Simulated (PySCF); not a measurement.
[Cr(CN)5]3- holds Cr(II), d4, at total charge -3. The structure is a PBE0-D3(BJ)/def2-SVP, IEF-PCM water geometry optimised for multiplicity 5; coordination trigonal bipyramidal, point group C2v, metal–donor distances 2.10–2.15 Å.

Method (PySCF 2.14, density fitting): CASSCF(4,5) with orbitals averaged over all microstates of the shell, strongly contracted NEVPT2 on the averaged canonical orbitals; basis x2c-TZVPall on the metal, x2c-SVPall elsewhere; spin-free X2C; IEF-PCM water; spin-orbit coupling by state interaction with the mean-field operator over all roots.

CASSCF energies above the lowest CASSCF root:

```csv
state,CASSCF / cm⁻¹
5A1,0
3B1,15166
3A2,15593
5B2,15656
5A1,16432
3A2,17146
3B1,17381
3B2,18090
3A1,18324
5B1,18708
5A2,18886
3B2,21044
3A1,21084
3B2,21663
3A1,22796
1A1,23124
1A2,24283
1B1,24561
1B2,25246
1A1,25298
1A2,26069
1B1,26598
```

How does dynamic correlation (SC-NEVPT2) move these states?


```
state  NEVPT2 / cm⁻¹  shift / cm⁻¹
  5A1              0             0
  3B1          13267         -1900
  3A2          13577         -2015
  5B2          19705         +4049
  5A1          20538         +4107
  3A2          14391         -2755
  3B1          14530         -2851
  3B2          16580         -1511
  3A1          16871         -1453
  5B1          23569         +4861
  5A2          23662         +4775
  3B2          19219         -1825
  3A1          19323         -1761
  3B2          19280         -2383
  3A1          19910         -2886
  1A1          20138         -2987
  1A2          20657         -3626
  1B1          20862         -3699
  1B2          23712         -1534
  1A1          23714         -1584
  1A2          23625         -2444
  1B1          24098         -2500
```

NEVPT2 lifts 5B2 from 15656 to 19705 cm⁻¹; on the d shell alone such lifts tend to overshoot. Gaps between spin states lean to high spin in this active space.

Cost: the PySCF run behind this (11 atoms in its input) took 17 s of wall time on one thread of Intel Xeon 6975P-C, with a peak memory of 0.73 GiB. The host was shared, so the time is rough.
